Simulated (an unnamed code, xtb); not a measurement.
# CHLiOSi: 3 structures ranked

3 gas-phase structures of CHLiOSi, found in a search over its isomers (lower ones may exist). Each was relaxed with GFN2-xTB:

A. `[Li][CH]=[Si]=O`, a singlet
B. a singlet given by its coordinates
C. a singlet given by its coordinates

B (Å):

```csv
atom,x (Å),y (Å),z (Å)
C,0.5594,0.4276,0.2717
Li,-1.0765,0.2335,1.6564
O,0.8359,-0.4473,1.0753
Si,-0.7242,1.3005,-0.5585
H,-0.1044,2.1102,-1.6102
```

Close contacts (Å): C1–Li2 2.15, C1–O3 1.22, C1–Si4 1.76, Li2–O3 2.11, Li2–Si4 2.48, Si4–H5 1.46.

C (Å):

```json
{"atom": "C", "x (Å)": "0.4872", "y (Å)": "0.3858", "z (Å)": "0.3673"}
{"atom": "Li", "x (Å)": "-0.6902", "y (Å)": "1.2293", "z (Å)": "1.6268"}
{"atom": "O", "x (Å)": "-0.8696", "y (Å)": "1.1633", "z (Å)": "-0.1117"}
{"atom": "Si", "x (Å)": "-0.5780", "y (Å)": "-0.1559", "z (Å)": "-1.0351"}
{"atom": "H", "x (Å)": "1.2927", "y (Å)": "1.0146", "z (Å)": "-0.0629"}
```

Close contacts (Å): C1–Li2 1.92, C1–Si4 1.84, Li2–O3 1.75, O3–Si4 1.64, C1–H5 1.11.

Task: Estimate their order in r2SCAN-D4/def2-SVP energy at these geometries, lowest first.

Result: Calculated order at r2SCAN-D4/def2-SVP: B (0.0), C (51.9), A (54.8) kJ/mol. Less than 1 kcal/mol parts C and A, so the order within that pair means little.

Energies above the lowest of each column, in kJ/mol; the last columns are at B3LYP-D3(BJ)/def2-SVP geometries:

```tsv
structure	GFN2-xTB	HF/STO-3G	r2SCAN-D4/def2-SVP	B3LYP-D3(BJ)/def2-SVP
B	164.4	100.3	0.0	0.0
C	42.0	0.0	51.9	65.2
A	0.0	367.5	54.8	86.0
```

B3LYP-D3(BJ)/def2-SVP puts B lowest; GFN2-xTB picks A, HF/STO-3G picks C. Some further structures that were screened fall inside this span and aren't listed. Frequencies (B3LYP-D3(BJ)/def2-SVP) were run for B alone.

Programs: unnamed code, xtb 6.7.1.

Wall time of the runs with 5 atoms in the input: unnamed code (11 runs), 0.12 to 23 s each. They ran on one thread of Intel Xeon 6975P-C (Granite Rapids). The hosts were shared, and the unnamed code was a development build.
